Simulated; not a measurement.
The gradient vanishes at this geometry of AlH5.

```xyz
6

Al     0.2593    -0.4589     0.0000
H     -0.3722     0.8344     1.0674
H     -0.3722     0.8344    -1.0674
H      1.8458    -0.2817     0.0000
H     -0.5026     1.1012     0.0000
H     -0.8580    -1.5990     0.0000
```
Charge 0, spin multiplicity 1.

Question: A frequency calculation with PBE/6-31G, restricted as run follows. What does it show?

Answer: First-order saddle, 1413i cm⁻¹. Modes (cm⁻¹): 1413i, 550, 616, 635, 691, 1081, 1281, 1407, 1683, 1852, 1889, 1933. The lowest imaginary mode moves mainly H5, H2, H3. Stepping along it and relaxing lowers the energy by 23.7 kcal/mol: it ends as a complex of AlH3 + H2 (closest contact Al1···H5 2.4 Å), SMILES [AlH3].[H][H]; an H2 unit (H3–H5 0.76 Å) sits side-on at Al1, and the point group is then Cs (minimum of the loosely bound pieces). At the end point: Distances between the pieces and their soft modes are only loosely converged.
